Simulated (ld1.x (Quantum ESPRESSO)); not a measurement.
# Configuration tests for Po (TM)

ld1.x (Quantum ESPRESSO) 7.5 input, shortened:

```
&input
   title='Po', zed=84., rel=2, dft='REVPBE', iswitch=3,
   config='[Xe] 4f14 5d10 6s1.5 6p4.5 6d-2', rel_dist='average'
 /
 &inputp
   pseudotype=2, tm=.true., lloc=1,
   nlcc=.true., rcore=0.90
 /
3
6S  1  0   1.50   0.00  1.60  1.60  0.0
6D  3  2  -2.00   0.15  2.50  2.50  0.0
6P  2  1   4.50   0.00  2.30  2.30  0.0
 &test
   configts(1)='6s1.5 6p4.5'
 /
```

Open shells are filled in proportion to 2j + 1 (rel_dist='average').

Energies are relative to the spin-unpolarised reference configuration 6s1.5 6p4.5; without spin polarisation the order of configurations can differ from experiment. The p channel is local and has no spin–orbit splitting in the pseudo-atom. The frozen-core shift is the all-electron ΔE with the core orbitals held at their reference shape minus the fully relaxed ΔE.

```csv
valence configuration,charge,ΔE all-electron (eV),error AE − PS (meV),frozen-core shift (meV)
6s2 6p4,0,-5.540,+63,+5.7
6s2 6p3,+1,3.785,+195,+2.8
6s2 6p2,+2,20.904,+306,+36
6s0 6p6,0,17.063,-286,+51
6s2 6p4.3,-0.3,-6.961,+19,+7.9
6s1 6p4,+1,15.644,+47,+27
```

(1) What are ΔE and the potential's error for 6s1 6p5?

Note: ghost state, extra bound levels that the all-electron valence spectrum of the same l lacks: d5/2 at -13406.0 eV. A true bound ghost makes a file unfit for plane-wave use. The potential misses its own reference levels by up to 1.8 eV, so it is not fit for use.

Answers

(1) ΔE = 5.616 eV all-electron; the error (AE − PS) is -79 meV.

These tests converged, but a pseudo level misses the all-electron one widely, so the file describes the atom poorly there or has found another state: 6s2 6p4: 6p by 1.8 eV; 6s2 6p2: 6p by 2.2 eV; 6s1 6p5: 6p by 1.8 eV; 6s0 6p6: 6p by 1.9 eV; 6s2 6p4.3: 6p by 1.7 eV; 6s1 6p4: 6p by 2.1 eV.

Cost: the run behind this needed 3.4 s (wall time) on one thread (processor not recorded).
